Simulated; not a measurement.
Reactions of ClH7OSi3 (`O[SiH](Cl)[SiH2][SiH3]`).

Calculated with an electronic-structure code (gas phase, PBE0-D4/def2-TZVP geometries, no zero-point term in ΔE). CCSD(T)/CBS adds triple-zeta CCSD(T) − MP2 to the extrapolated MP2 energy (def2 sets, frozen cores). This one scheme is used for every species. Functionals use def2-TZVPP. For Ge, Se outer-core shells are correlated without core-valence functions, which leaves a few kJ/mol of doubt a bond. Scalar relativity is left out up to krypton. Each species was taken in one conformer, which may not be the lowest.

```
                                                                                       reaction  MP2/CBS(def2) (kJ/mol)  ωB97X-V (kJ/mol)  ωB97M-V (kJ/mol)  CCSD(T)/CBS(def2) (kJ/mol)
            `O[SiH](Cl)[SiH2][SiH3]` + `NC(Cl)=[Se]` → `[SiH3]NC(Cl)=[Se]` + `O[SiH]([SiH3])Cl`                     -48               -34               -39                         -40
                                             `O[SiH](Cl)[SiH2][SiH3]` → `O[SiH2][SiH2][SiH2]Cl`                      24                24                25                          23
`O[SiH](Cl)[SiH2][SiH3]` + `O[CH]1[NH][GeH2]1` → `[SiH3][CH]1[NH][GeH2]1` + `O[SiH2][SiH](O)Cl`                    -198              -154              -147                        -170
          `O[SiH](Cl)[SiH2][SiH3]` + `C[N](C)[ZnH]` → `O[SiH2][SiH2][SiH3]` + `C[N](C)[Zn][Cl]`                     -18               -16               -10                         -22
                                      `O[SiH](Cl)[SiH2][SiH3]` + H₂ → `O[SiH]([SiH3])Cl` + SiH₄                      -9               -14               -16                         -11
                                     `O[SiH](Cl)[SiH2][SiH3]` + HCl → `O[SiH](Cl)Cl` + disilane                    -112              -105              -110                        -104
                                 `O[SiH](Cl)[SiH2][SiH3]` + NH₃ → `N[SiH](O)[SiH2][SiH3]` + HCl                      50                47                47                          47
                                    `O[SiH](Cl)[SiH2][SiH3]` + CH₄ → `C[SiH2][SiH](O)Cl` + SiH₄                      11                14                10                          15
                                `O[SiH](Cl)[SiH2][SiH3]` + `C=O` → `O=C[SiH2][SiH](O)Cl` + SiH₄                      26                27                23                          28
                                    `O[SiH](Cl)[SiH2][SiH3]` + H₂O → `O[SiH2][SiH](O)Cl` + SiH₄                     -71               -72               -75                         -66
```

Largest T1 diagnostic: 0.016, for `NC(Cl)=[Se]`.

Wall times of runs on species here (2 to 14 atoms): PBE0-D4/def2-TZVPP single point (23 runs), 0.05 to 8.5 s each on 2 to 8 threads, plus one NVIDIA H100 GPU for one of the runs; wB97X-V/def2-TZVPP single point (23 runs), 0.15 to 14 s each on 2 to 8 threads, plus one NVIDIA H100 GPU for one of the runs; PBE0-D4/def2-TZVP relaxation (23 runs), 0.15 to 85 s each on 2 to 8 threads, plus one NVIDIA H100 GPU for one of the runs; PBE0-D4/def2-TZVP vibrational analysis (18 runs), 0.15 s to 3.5 min each on 2 to 8 threads. They ran on various AMD EPYC, Arm Neoverse and Intel Xeon processors (where recorded). Some hosts and some GPUs were shared with other jobs. The program was a development build.
